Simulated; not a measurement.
Born–Oppenheimer molecular dynamics of FGaH$_{2}$ (4 atoms, charge 0, multiplicity 1). It starts from a relaxed structure.

These are results of RKS r2SCAN-D4/def2-SVP, not measurements.

| Property | Result |
| --- | --- |
| ensemble | NVE (velocity Verlet) |
| time step | 0.25 fs |
| steps asked | 100 |
| starting velocities drawn for | 1000 K |
| seed | 795295 |

Frames 1.25 fs apart, positions in Å.

Velocities at 7.5 fs (Å/ps):

```
F -0.12 -0.60 -2.61
Ga -0.36 0.60 1.13
H 1.68 -22.32 -0.45
H 25.41 -8.29 -28.45
```

```xyz
4
Properties=species:S:1:pos:R:3 time_fs=7.5 energy_less_start_eV=0.139 T=461
F -0.552 -0.502 1.416
Ga 0.056 0.029 -0.107
H -0.804 -0.531 -1.290
H 1.509 0.570 -0.326
4
Properties=species:S:1:pos:R:3 time_fs=8.8 energy_less_start_eV=0.179 T=309
F -0.552 -0.502 1.413
Ga 0.056 0.030 -0.106
H -0.803 -0.557 -1.290
H 1.538 0.561 -0.358
4
Properties=species:S:1:pos:R:3 time_fs=10.0 energy_less_start_eV=0.218 T=159
F -0.553 -0.503 1.411
Ga 0.055 0.031 -0.105
H -0.804 -0.578 -1.287
H 1.560 0.555 -0.383
4
Properties=species:S:1:pos:R:3 time_fs=11.2 energy_less_start_eV=0.243 T=59
F -0.553 -0.504 1.410
Ga 0.055 0.031 -0.104
H -0.807 -0.593 -1.282
H 1.570 0.549 -0.400
4
Properties=species:S:1:pos:R:3 time_fs=12.5 energy_less_start_eV=0.249 T=39
F -0.554 -0.504 1.410
Ga 0.056 0.032 -0.104
H -0.810 -0.602 -1.274
H 1.568 0.545 -0.408
4
Properties=species:S:1:pos:R:3 time_fs=13.8 energy_less_start_eV=0.234 T=94
F -0.555 -0.505 1.410
Ga 0.056 0.032 -0.105
H -0.815 -0.605 -1.262
H 1.553 0.541 -0.408
4
Properties=species:S:1:pos:R:3 time_fs=15.0 energy_less_start_eV=0.209 T=191
F -0.556 -0.506 1.412
Ga 0.057 0.032 -0.105
H -0.821 -0.601 -1.249
H 1.528 0.540 -0.399
4
Properties=species:S:1:pos:R:3 time_fs=16.2 energy_less_start_eV=0.186 T=279
F -0.557 -0.506 1.414
Ga 0.058 0.032 -0.106
H -0.828 -0.593 -1.234
H 1.497 0.542 -0.382
4
Properties=species:S:1:pos:R:3 time_fs=17.5 energy_less_start_eV=0.172 T=335
F -0.558 -0.506 1.417
Ga 0.059 0.032 -0.108
H -0.839 -0.579 -1.220
H 1.466 0.550 -0.359
4
Properties=species:S:1:pos:R:3 time_fs=18.8 energy_less_start_eV=0.160 T=380
F -0.559 -0.506 1.420
Ga 0.060 0.031 -0.109
H -0.854 -0.562 -1.209
H 1.442 0.565 -0.331
4
Properties=species:S:1:pos:R:3 time_fs=20.0 energy_less_start_eV=0.138 T=468
F -0.561 -0.507 1.425
Ga 0.060 0.031 -0.111
H -0.872 -0.542 -1.201
H 1.430 0.590 -0.300
4
Properties=species:S:1:pos:R:3 time_fs=21.2 energy_less_start_eV=0.099 T=617
F -0.562 -0.507 1.429
Ga 0.061 0.030 -0.113
H -0.894 -0.519 -1.196
H 1.431 0.624 -0.265
```

Of the whole run (25 fs, mean temperature of the second half 445 K): The conserved energy stayed within 0.031 meV per atom of its start (net change 0.0055 meV per atom), so the integration is sound. A run of 0.025 ps of so small a system gives no equilibrium averages.

Run time: 55 s on 1 thread of Intel(R) Xeon(R) 6975P-C (Granite Rapids), with other jobs on the host, peak memory 0.22 GiB.
